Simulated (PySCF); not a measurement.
Computed IR spectrum (relative IR intensity) of a molecule C6H18OSi2. Geometry optimised at B3LYP-D3(BJ)/def2-SVP. One conformer was computed; it need not be the lowest. These are PySCF 2.14.0 with B3LYP-D3(BJ)/def2-SVP values and carry that method's errors. Frequencies are harmonic and unscaled.

Lines under 2 % of the strongest are left out, and lines within 2 cm⁻¹ are merged.

ν (cm⁻¹): 319 (vw), 322 (vw), 768 (w), 772 (w), 842 (m), 853 (vw), 863 (m), 866 (m), 905 (vw), 1044 (vs), 1269 (w), 1271 (w), 1275 (w), 1447 (vw), 3109 (vw), 3115 (w), 3118 (w) (against the strongest line: vs over 80 %, s over 45 %, m over 15 %, w over 4 %, vw less)

Question: Which molecule gave these data?
A) C[Si](C)(C)C[Si](C)(C)O
B) CO[Si](C)(C)[Si](C)(C)C
C) C[Si](C)(C)O[Si](C)(C)C
D) C[SiH](C)CC[Si](C)(C)O

Answer: C, C[Si](C)(C)O[Si](C)(C)C
